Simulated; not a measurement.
Ideal-gas functions of FHInO (`[O][InH][F]`) radical at 600 K and 1 bar, from a frequency run at PBE0-D4/def2-TZVP.

Molar mass 150.82 g/mol, point group Cs (symmetry number 1), electronic degeneracy 2, moments of inertia 40.338, 87.459, 127.797 u Å². Harmonic wavenumbers (cm⁻¹, unscaled): 137, 404, 406, 596, 601, 1924.

Use S(trans) = R[1.5 ln M + 2.5 ln T − 1.1517]; rotational temperatures θ = 24.2544 K / I; S(rot) = R[ln(√π/σ · √(T³/θAθBθC)) + 1.5]; for each mode x = 1.438777 ν̃/T, S = R[x/(eˣ − 1) − ln(1 − e⁻ˣ)] and H = RT x/(eˣ − 1); 1 cm⁻¹ = 0.0119627 kJ/mol; R = 8.31446 J/(mol·K).

Task: By hand: the entropy, in J/(mol·K).

Result: Translation 186.0. Rotation: θ = 0.6013, 0.2773, 0.1898 K, giving 111.4. Vibration, mode by mode: 17.61, 8.90, 8.86, 6.02, 5.96, 0.47, in all 47.8. Electronic 5.8. Sum 351.0 J/(mol·K).

Task: By hand: H − E and G − E in kJ/mol, counted from the electronic energy.

Result: Zero-point energy ½ × 4068 × 0.0119627 = 24.3; thermal vibration 14.8; translation, rotation and pV give 4 RT = 20.0. H − E = 59.1 kJ/mol, and G − E = 59.1 − 600 × 351.0/1000 = -151.5 kJ/mol.

Vibration gives 14 % of the entropy, 17.6 J/(mol·K) of it from the mode under 150 cm⁻¹: soft modes count most, and the harmonic formula is weakest for them.

Wall-clock times of runs on this molecule (4 atoms): PBE0-D4/def2-TZVP relaxation, 73 s; PBE0-D4/def2-TZVP vibrational analysis, 1.8 min. They ran on 2 threads (processor not recorded). The program was a development build.
